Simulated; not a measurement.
Species: Tc I. Configuration: [Ar] 3d10 4s2 4p5 4d5 5s2 5d1 (not the ground configuration). All-electron calculation, scalar-relativistic Kohn-Sham, XLYP, spin-polarised, spherical densities, finite nucleus; open shells are filled with parallel spins first (spin-orbit coupling, left out, can overturn this in heavy ions); Fermi nuclear charge, rms radius 4.4112 fm. Program: a radial shooting solver on a logarithmic mesh with Libxc functionals.

Normalised radial functions P(r) = r R(r), r in bohr:

```
   r/bohr * 4p down, o 5s up, + 5d up (the largest magnitude, 0.957, reaches the edge; | marks zero, & curves that meet)
 0.003638                             &o
 0.005927                             & o
 0.009579                             +*o
   0.0156                             + &
  0.02542                             + o *
  0.04141                             &      *
  0.06692                          o  +         *
    0.109                         o   |+      *
   0.1776                         *   o+
   0.2893             *               |+    o
   0.4676                         *   +o
   0.7617                    o      + |                       *
    1.241                          +  o                          *
    2.021                             +         *      o
    3.267                             |*  +           o
    5.322                             *    o  +
    8.669                             &        +
    14.12                             &    +
    22.82                             &+
```

4p down: eigenvalue -51.339 eV, 2 radial nodes at r = 0.155, 0.504 bohr, <r> = 1.16 bohr, 90 % of the charge inside 1.71 bohr. 5s up: eigenvalue -9.854 eV, 4 radial nodes at r = 0.0433, 0.173, 0.481, 1.26 bohr, <r> = 2.87 bohr, 90 % of the charge inside 4.22 bohr. 5d up: eigenvalue -0.631 eV, 2 radial nodes at r = 0.495, 2.03 bohr, <r> = 9.23 bohr, 90 % of the charge inside 14.4 bohr.

The calculation behind this took 0.31 s of wall time on one thread (processor not recorded).
